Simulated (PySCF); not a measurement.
CH$_{3}$Si, charge +1, singlet, geometry from GFN2-xTB (a state made from the parent by changing its charge); TPSS/def2-SVP run with PySCF.

Here is a job for PySCF.
```python
from pyscf import gto, scf, dft

mol = gto.M(
    atom='''
C    -1.137161    0.138299    0.008038
Si    0.586171   -0.071289   -0.004144
H    -1.813046   -0.696592    0.176578
H    -1.595521    1.111135   -0.152483
H     2.025143   -0.246294   -0.014316
''',
    basis='def2-svp',
    charge=1,
    spin=0,
    verbose=4,
)

mf = dft.RKS(mol)
mf.xc = 'tpss'
mf.kernel()
mf.analyze()
```

Predict the main parts of the log of this PySCF run.


```
PySCF version 2.14.0

[INPUT] verbose = 4
[INPUT] num. atoms = 5
[INPUT] num. electrons = 22
[INPUT] charge = 1
[INPUT] spin (= nelec alpha-beta = 2S) = 0
[INPUT] symmetry False subgroup None
[INPUT] Mole.unit = angstrom
[INPUT] Symbol           X                Y                Z      unit          X                Y                Z       unit  Magmom
[INPUT]  1 C     -1.137161000000   0.138299000000   0.008038000000 AA   -2.148922849537   0.261347233301   0.015189618589 Bohr   0.0
[INPUT]  2 Si     0.586171000000  -0.071289000000  -0.004144000000 AA    1.107702652162  -0.134716685694  -0.007831025060 Bohr   0.0
[INPUT]  3 H     -1.813046000000  -0.696592000000   0.176578000000 AA   -3.426160391238  -1.316368100563   0.333684059623 Bohr   0.0
[INPUT]  4 H     -1.595521000000   1.111135000000  -0.152483000000 AA   -3.015097715992   2.099740837419  -0.288151108652 Bohr   0.0
[INPUT]  5 H      2.025143000000  -0.246294000000  -0.014316000000 AA    3.826965633080  -0.465428206124  -0.027053319199 Bohr   0.0

nuclear repulsion = 44.0715948090023
number of shells = 23
number of NR pGTOs = 81
number of NR cGTOs = 47
basis = def2-svp
ecp = {}

******** <class 'pyscf.dft.rks.RKS'> ********
method = RKS
initial guess = minao
damping factor = 0
level_shift factor = 0
DIIS = <class 'pyscf.scf.diis.CDIIS'>
diis_start_cycle = 1
diis_space = 8
diis_damp = 0
SCF conv_tol = 1e-09
SCF conv_tol_grad = None
SCF max_cycles = 50
direct_scf = True
direct_scf_tol = 1e-13
XC library pyscf.dft.libxc version 7.1.2
    S. Lehtola, C. Steigemann, M. J. T. Oliveira, and M. A. L. Marques,  SoftwareX 7, 1–5 (2018)
XC functionals = tpss
    J. Tao, J. P. Perdew, V. N. Staroverov, and G. E. Scuseria,  Phys. Rev. Lett. 91, 146401 (2003)
    J. P. Perdew, J. Tao, V. N. Staroverov, and G. E. Scuseria,  J. Chem. Phys. 120, 6898 (2004)
    J. Tao, J. P. Perdew, V. N. Staroverov, and G. E. Scuseria,  Phys. Rev. Lett. 91, 146401 (2003)
    J. P. Perdew, J. Tao, V. N. Staroverov, and G. E. Scuseria,  J. Chem. Phys. 120, 6898 (2004)
radial grids:
    Treutler-Ahlrichs [JCP 102, 346 (1995); DOI:10.1063/1.469408] (M4) radial grids

becke partition: Becke, JCP 88, 2547 (1988); DOI:10.1063/1.454033
pruning grids: <function nwchem_prune>
grids dens level: 3
symmetrized grids: False
atomic radii adjust function: <function treutler_atomic_radii_adjust>
small_rho_cutoff = 0
Set gradient conv threshold to 3.16228e-05
Initial guess from minao.
tot grids = 62728
init E= -329.147477362165
  HOMO = -0.271258771394655  LUMO = -0.139682754862418  gap/eV = 3.58037
cycle= 1 E= -328.752501843088  delta_E= 0.395  |g|= 0.588  |ddm|= 2.28
  HOMO = -0.482254112583197  LUMO = -0.411881073854965  gap/eV = 1.91495
cycle= 2 E= -327.035601366619  delta_E= 1.72  |g|= 2.06  |ddm|= 2.56
  HOMO = -0.455755374654599  LUMO = -0.387221793576715  gap/eV = 1.86489
cycle= 3 E= -328.878147882993  delta_E= -1.84  |g|= 0.203  |ddm|= 1.92
  HOMO = -0.460000481863209  LUMO = -0.386516355294908  gap/eV = 1.99960
cycle= 4 E= -328.888901950579  delta_E= -0.0108  |g|= 0.0584  |ddm|= 0.16
  HOMO = -0.458338187280755  LUMO = -0.381553201244781  gap/eV = 2.08943
cycle= 5 E= -328.890490014503  delta_E= -0.00159  |g|= 0.0104  |ddm|= 0.0688
  HOMO = -0.458477870442599  LUMO = -0.380999828877626  gap/eV = 2.10828
cycle= 6 E= -328.890525931187  delta_E= -3.59e-05  |g|= 0.00148  |ddm|= 0.0102
  HOMO = -0.45850014941723  LUMO = -0.380930669456678  gap/eV = 2.11077
cycle= 7 E= -328.890526746592  delta_E= -8.15e-07  |g|= 0.000138  |ddm|= 0.00151
  HOMO = -0.458463877236829  LUMO = -0.380890970560971  gap/eV = 2.11087
cycle= 8 E= -328.89052675335  delta_E= -6.76e-09  |g|= 6.04e-05  |ddm|= 0.000263
  HOMO = -0.45846954635472  LUMO = -0.38089205278805  gap/eV = 2.11099
cycle= 9 E= -328.890526754764  delta_E= -1.41e-09  |g|= 5.75e-06  |ddm|= 6.58e-05
  HOMO = -0.458469211847484  LUMO = -0.380891689404222  gap/eV = 2.11099
cycle= 10 E= -328.890526754777  delta_E= -1.3e-11  |g|= 1.19e-06  |ddm|= 8.51e-06
  HOMO = -0.458469081107728  LUMO = -0.380891843840564  gap/eV = 2.11098
Extra cycle  E= -328.89052675477  delta_E= 6.71e-12  |g|= 4.2e-06  |ddm|= 5.52e-06
converged SCF energy = -328.89052675477
**** SCF Summaries ****
Total Energy =                        -328.890526754769894
Nuclear Repulsion Energy =              44.071594809002271
One-electron Energy =                 -534.492315987898337
Two-electron Energy =                  161.530194424126222
Two-electron Coulomb Energy =          188.624481224060929
DFT Exchange-Correlation Energy =      -27.094286799934718
HOMO-LUMO gap [eV] =                     2.110984149641927
**** MO energy ****
MO #1   energy= -65.9984464045162  occ= 2
MO #2   energy= -10.2675575133405  occ= 2
MO #3   energy= -5.44316534931125  occ= 2
MO #4   energy= -3.83018036389339  occ= 2
MO #5   energy= -3.81920963252095  occ= 2
MO #6   energy= -3.81485269149615  occ= 2
MO #7   energy= -0.872350397655014 occ= 2
MO #8   energy= -0.729204203097768 occ= 2
MO #9   energy= -0.624784542242504 occ= 2
MO #10  energy= -0.609552274460547 occ= 2
MO #11  energy= -0.458469081107728 occ= 2
MO #12  energy= -0.380891843840564 occ= 0
MO #13  energy= -0.322108580713767 occ= 0
MO #14  energy= -0.317895512087069 occ= 0
MO #15  energy= -0.107372856007133 occ= 0
MO #16  energy= -0.0818946169761063 occ= 0
MO #17  energy= -0.061109725320577 occ= 0
MO #18  energy= 0.0515020485090791 occ= 0
MO #19  energy= 0.0914290858108546 occ= 0
 ** Mulliken pop on meta-lowdin orthogonal AOs  **
 ** Mulliken pop  **
 ** Mulliken atomic charges  **
charge of    0C =     -0.37537
charge of    1Si =      0.88416
charge of    2H =      0.20625
charge of    3H =      0.20625
charge of    4H =      0.07872

WARN: System has nonzero charge 1; the dipole moment is origin-dependent.
Location of origin: [0. 0. 0.]

Dipole moment(X, Y, Z, Debye):  1.94319, -0.23632, -0.01375
```
